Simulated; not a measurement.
A nudged elastic band was laid between two geometries of a periodic cell of 13 atoms, Ag₁₂N (surface Ag(111), adsorbate N).

Level of theory: DFT PBE, scalar-relativistic, plane waves, PAW. Settings: PAW set soft_1, cutoff 420 eV, k mesh 3x3x1, fermi-dirac smearing 0.05 eV, no spin polarisation.

```
movable images  : 3
climbing image  : yes
spring          : 0.05 eV/Å²
optimiser       : fire
start path      : default
force threshold : 0.05 eV/Å
iteration limit : 50
end points      : relaxed
atoms held      : 1 to 4
```

First end point:

```xyz
13
Lattice="5.7841 0.0000 0.0000 2.8921 5.0092 0.0000 0.0000 0.0000 16.7227" Properties=species:S:1:pos:R:3
Ag 1.446 0.835 1.000
Ag 4.338 0.835 1.000
Ag 2.892 3.339 1.000
Ag 5.784 3.339 1.000
Ag -0.006 1.670 3.440
Ag 2.895 1.669 3.441
Ag 1.445 4.171 3.494
Ag 4.337 4.166 3.440
Ag -0.050 -0.032 5.874
Ag 2.938 -0.031 5.874
Ag 1.444 2.556 5.875
Ag 4.336 2.501 5.797
N 1.444 0.830 7.002
```

Last end point:

Only the atoms that move by more than 0.05 Å are listed.
```
Ag6 2.891 1.667 3.494
Ag7 1.449 4.174 3.441
Ag9 -0.002 -0.003 5.797
Ag10 2.890 0.051 5.875
Ag11 1.492 2.473 5.874
Ag12 4.288 2.473 5.874
N13 2.890 -1.674 7.002
```

Problem. What changes between the two ends?

Solution. Contacts lost: Ag9–N13. Contacts made: Ag12–N13. The atom that moves furthest is N13, by 2.89 Å; four of its nearest neighbours are Ag9 2.06, Ag10 2.06, Ag11 2.06, Ag12 3.55 Å at the first end and Ag12 2.06, Ag11 2.06, Ag10 2.06, Ag9 3.55 Å at the last.

Problem. Give the energies along the band, and the barrier.

Solution. The run converged. The highest image is number 1 of 0 to 4, 0.31 eV above the ends, which have the same energy within 2 meV. The profile has 2 maxima (images 1, 3) with wells between them (image 2): this band takes more than one step, which may be the mechanism or a detour left from its start path. The order of the stationary point at the top wasn't checked. Limits of this set-up: coarse k mesh, thin slab, slab without dipole correction, odd electron count without spin.

| image | path coordinate (Å) | energy (eV) | Ag9–N13 (Å) | Ag12–N13 (Å) |
| --- | --- | --- | --- | --- |
| 0 | 0.00 | 0.00 | 2.06 | 3.55 |
| 1 | 1.05 | 0.31 | 2.02 | 2.50 |
| 2 | 1.86 | 0.09 | 2.07 | 2.06 |
| 3 | 2.87 | 0.26 | 2.79 | 2.02 |
| 4 | 3.75 | 0.00 | 3.55 | 2.06 |

Problem. What is the geometry of the highest image?

Solution. 
```xyz
13
Lattice="5.7841 0.0000 0.0000 2.8921 5.0092 0.0000 0.0000 0.0000 16.7227" Properties=species:S:1:pos:R:3:forces:R:3
Ag 1.446 0.835 1.000 0.00 0.07 0.04
Ag 4.338 0.835 1.000 0.02 0.05 -0.06
Ag 2.892 3.339 1.000 0.00 -0.07 -0.03
Ag 5.784 3.339 1.000 0.04 -0.08 0.00
Ag 0.022 1.682 3.520 0.01 0.01 0.00
Ag 2.941 1.683 3.494 0.01 0.01 0.02
Ag 1.492 4.133 3.414 0.00 0.01 0.00
Ag 4.379 4.156 3.414 0.00 0.01 0.01
Ag -0.062 -0.052 5.756 -0.01 0.01 -0.01
Ag 3.117 -0.039 5.736 -0.01 0.00 0.01
Ag 1.528 2.316 6.016 -0.01 0.00 0.01
Ag 4.423 2.616 6.011 -0.01 0.00 0.03
N 1.538 -0.093 6.991 -0.03 -0.03 -0.01
```

The band took 40 iterations and roughly 40 core-minutes.

The run took 12 min on 4 threads of Intel(R) Xeon(R) Platinum 8488C (Sapphire Rapids), on a shared host, peak memory 2.4 GiB.
